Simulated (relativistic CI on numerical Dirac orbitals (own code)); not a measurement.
**Electric-dipole lines of Ds+**

Calculated at this level of theory: Dirac-Coulomb-Breit CI, separate exchange-only KLI orbitals for each configuration, model QED, valence Slater integrals scaled by 0.85, P86 correlation energy added to each configuration (own radial code, finite nucleus).

CI space (outside the closed core [Rn] 5f14): 6d⁷7s², 6d⁸7s, 6d⁹, 6d⁷7s7p, 6d⁸7p, 6d⁶7s²7p, 6d⁷7s7d, 6d⁶7s²6f, 6d⁸7d, 6d⁸6f, 6d⁷7s8s, 6d⁸8s, 6d⁶7s²8s, 6d⁶7s²8p. Double excitations out of closed p, d and f shells are left out; levels of such configurations are missing from the list, as are those of other unlisted configurations, and high levels can miss mixing partners.

```tsv
λ vac (nm)	Lower	Upper	A (s⁻¹)	gf	Branching (%)
108.89	6d⁷7s² ⁴F9/2 [1]	6d⁷7s7p ⁴F°9/2 [196]	2.37e+09	4.21e+00	74.4
109.23	6d⁷7s² ⁴F9/2 [1]	6d⁸7p ⁴G°11/2 [194]	1.78e+09	3.82e+00	65.1
109.80	6d⁷7s² ⁴F9/2 [1]	6d⁷7s7p ⁴D°7/2 [192]	6.94e+08	1.00e+00	40.2
110.62	6d⁷7s² ⁴F9/2 [1]	6d⁸7p ⁴G°11/2 [190]	5.91e+08	1.30e+00	37.0
111.89	6d⁷7s² ²P3/2 [2]	6d⁷7s7p ²D°5/2 [200]	7.18e+08	8.08e-01	62.4
111.94	6d⁷7s² ⁴F9/2 [1]	6d⁷7s7p ⁴D°7/2 [183]	4.48e+09	6.73e+00	85.9
113.05	6d⁷7s² ⁴F9/2 [1]	6d⁶7s²7p ⁴F°9/2 [178]	1.48e+09	2.83e+00	90.6
113.06	6d⁷7s² ⁴F9/2 [1]	6d⁷7s7p ⁴G°11/2 [177]	8.82e+08	2.03e+00	82.6
114.36	6d⁷7s² ⁴F9/2 [1]	6d⁶7s²7p ⁴G°11/2 [171]	8.10e+08	1.91e+00	97.3
114.52	6d⁷7s² ⁴F9/2 [1]	6d⁶7s²7p ⁴D°7/2 [169]	4.06e+08	6.38e-01	47.2
115.17	6d⁷7s² ⁴F9/2 [1]	6d⁶7s²7p ²G°9/2 [166]	9.83e+08	1.96e+00	91.4
115.36	6d⁷7s² ²P3/2 [2]	6d⁶7s²7p ⁴P°5/2 [185]	7.40e+08	8.86e-01	68.3
117.05	6d⁷7s² ⁴F9/2 [1]	6d⁶7s²7p ⁶F°11/2 [159]	6.57e+08	1.62e+00	77.5
117.06	6d⁷7s² ²P3/2 [2]	6d⁶7s²7p ⁴D°1/2 [180]	1.78e+09	7.31e-01	89.7
117.10	6d⁷7s² ⁴F9/2 [1]	6d⁷7s7p ²G°9/2 [157]	5.38e+08	1.11e+00	54.0
120.25	6d⁷7s² ²D5/2 [3]	6d⁸7p ²F°7/2 [186]	8.06e+08	1.40e+00	50.1
120.88	6d⁷7s² ⁴F9/2 [1]	6d⁶7s²7p ²H°11/2 [145]	2.96e+08	7.77e-01	84.8
120.96	6d⁷7s² ⁴F9/2 [1]	6d⁶7s²7p ²F°7/2 [144]	4.10e+08	7.20e-01	70.3
121.65	6d⁷7s² ²D5/2 [3]	6d⁷7s7p ⁴D°7/2 [183]	5.06e+08	8.99e-01	9.7
122.33	6d⁸7s ⁴F9/2 [4]	6d⁷7s7p ⁴F°9/2 [196]	3.67e+08	8.22e-01	11.5
122.76	6d⁸7s ⁴F9/2 [4]	6d⁸7p ⁴G°11/2 [194]	9.50e+08	2.58e+00	34.7
123.47	6d⁸7s ⁴F9/2 [4]	6d⁷7s7p ⁴D°7/2 [192]	8.46e+08	1.55e+00	49.1
124.51	6d⁸7s ⁴F9/2 [4]	6d⁸7p ⁴G°11/2 [190]	1.01e+09	2.81e+00	63.0
126.19	6d⁷7s² ⁴F9/2 [1]	6d⁷7s7p ⁶G°11/2 [132]	7.95e+08	2.28e+00	98.9
129.80	6d⁷7s² ⁴F7/2 [5]	6d⁷7s7p ⁴F°9/2 [196]	4.27e+08	1.08e+00	13.4
131.24	6d⁸7s ⁴F9/2 [4]	6d⁷7s7p ⁴F°7/2 [163]	8.75e+08	1.81e+00	67.0
134.18	6d⁸7s ⁴F9/2 [4]	6d⁷7s7p ⁴F°9/2 [153]	9.14e+08	2.47e+00	87.7
147.28	6d⁸7s ⁴F7/2 [6]	6d⁷7s7p ²G°9/2 [157]	2.96e+08	9.62e-01	29.7
155.15	6d⁸7s ⁴F9/2 [4]	6d⁷7s7p ⁴F°9/2 [114]	3.76e+08	1.36e+00	93.1
157.05	6d⁸7s ⁴F9/2 [4]	6d⁷7s7p ⁴G°11/2 [111]	2.84e+08	1.26e+00	81.9
```

Terms are leading LS components. Brackets give the number of a level in order of energy, since labels repeat. The list gives strong lines, with weight on those to low levels, without lines whose two gauges differ by over a factor of 2.5, among the lowest 200 of 1628 levels, so that lines to higher ones, which can be the strongest, are missing, and without lines across small gaps between configurations, and without 46 lines that miss the measured interval by over 3.5 %, start from a term whose rates miss tabulated ones by over 60 %, have gauges far apart or, lacking measured levels, span too small a gap for the errors found; lines with a level outside our table were not tested and can miss by more. Levels whose partners in the same complex of configurations lie outside the list can be far off, and so can their lines. Rates are taken at the computed energies, electric ones in the length gauge.

For a near-neutral ion this model can misplace configurations by up to about 10,000 cm⁻¹ (more where the count of f electrons changes) and terms by 10 to 25 % of their spread. Rates follow the energies as ν³ (E1, M1) or ν⁵ (E2), so they and the lifetimes can be off by large factors. The fine structure of a lone outer electron comes out too small, for d and f at times inverted, and misplaced configurations move strength between like terms.

LS names give the leading component of a level, which can be under half, so a name can repeat, a term be missing and a line seem to break the LS rules.

Timing: the calculation behind this took 2.4 s of wall time on one thread of Arm Neoverse V2. The host was shared with other jobs, which can slow a run.
